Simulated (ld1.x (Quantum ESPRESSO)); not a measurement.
# aluminium (Al): PAW pseudisation with PBE, scalar-relativistic reference atom.

aluminium, PAW, made with ld1.x (Quantum ESPRESSO) 7.5 (PBE, scalar-relativistic). Core [Ne], reference 3s2 3p0 (charge +1). Waves: 3s (bound): rcut 1.55, rcutus 1.70 bohr; 3s channel at -0.35 Ry: rcut 1.55, rcutus 1.70 bohr; 3p (bound, empty): rcut 2.30, rcutus 2.70 bohr; 3p channel at 1.25 Ry: rcut 2.30, rcutus 2.70 bohr. Local part: all-electron potential smoothed inside 1.50 bohr (lloc = -1). Core correction: Bessel-smoothed model core, default radius (core density twice the valence density). Augmentation charge: BESSEL, radius 1.70 bohr.

All-electron outer shells of the reference configuration (PBE, scalar-relativistic, ld1.x):

```csv
shell,level (eV),outermost node (bohr),outermost maximum (bohr)
3s,-14.81,0.80,2.01
3p,-9.05,0.81,2.39
```

What the tests gave:

| Property | Result |
| --- | --- |
| Cutoffs needed | 8 Ry and 25 Ry (the cutoffs (Ry, on a coarse ladder) from which the occupation-weighted sum of valence levels, in a spherical-Bessel basis at the reference potential, stays within 10 and 1 mRy of its value at 400 Ry) |
| Ghost test | ghost state, extra bound levels that the all-electron valence spectrum of the same l lacks: s at -21.4 eV; a true bound ghost makes a file unfit for plane-wave use (spherical-Bessel basis up to 400 Ry, 20 bohr box) |
| Configuration tests | test run stopped at test 1 of 7 (negative rho) |
| Lowest eigenvalue of the overlap operator | 0.54 (s channel) |

Generation and tests took about 0.54 s on one core of a shared server CPU.
